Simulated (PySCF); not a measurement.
Isomers of C5H9NOSi, from PBE0-D3(BJ)/def2-SVP geometry optimisation, gas phase (PySCF 2.14.0). One conformer each, no zero-point energy, no frequencies.

Question: Which is lower in electronic energy at this level?
A. `[CH3:1][Si@@H:2]1[CH2:3][CH2:4][C@H:5]([C:6]#[N:7])[O:8]1` with C1–Si2–C3–C4 -132°, Si2–C3–C4–C5 33°, C3–C4–C5–C6 79°, C4–C5–O8–Si2 30°: A = 2454, B = 1487, C = 1221 MHz, dipole 3.47 D
B. `[CH3:1][n:2]1[cH:3][cH:4][cH:5][c:6]1[O:7][SiH3:8]` with C5–C6–O7–Si8 1°: A = 3298, B = 1227, C = 909.4 MHz, dipole 1.52 D

Answer: A. That is `C[Si@@H]1CC[C@H](C#N)O1`, 9.4 kcal/mol below the other.

```json
{"SMILES": "C[Si@@H]1CC[C@H](C#N)O1", "mapped SMILES": "[CH3:1][Si@@H:2]1[CH2:3][CH2:4][C@H:5]([C:6]#[N:7])[O:8]1", "E (Eh)": "-614.62980", "relative (kcal/mol)": "0.0", "relative (kJ/mol)": "0.0", "dipole (D)": "3.47"}
{"SMILES": "Cn1cccc1O[SiH3]", "mapped SMILES": "[CH3:1][n:2]1[cH:3][cH:4][cH:5][c:6]1[O:7][SiH3:8]", "E (Eh)": "-614.61490", "relative (kcal/mol)": "9.4", "relative (kJ/mol)": "39.1", "dipole (D)": "1.52"}
```

As drawn, the lower has a C≡N group and an Si–C bond, which the higher lacks; the higher has an aromatic ring, which the lower lacks.

Of two timed runs behind this (PBE0-D3(BJ)/def2-SVP geometry optimisation; inputs of 17 atoms), the shorter took 2.5 min of wall time and the longer 4.9 min, on one thread (processor not recorded).
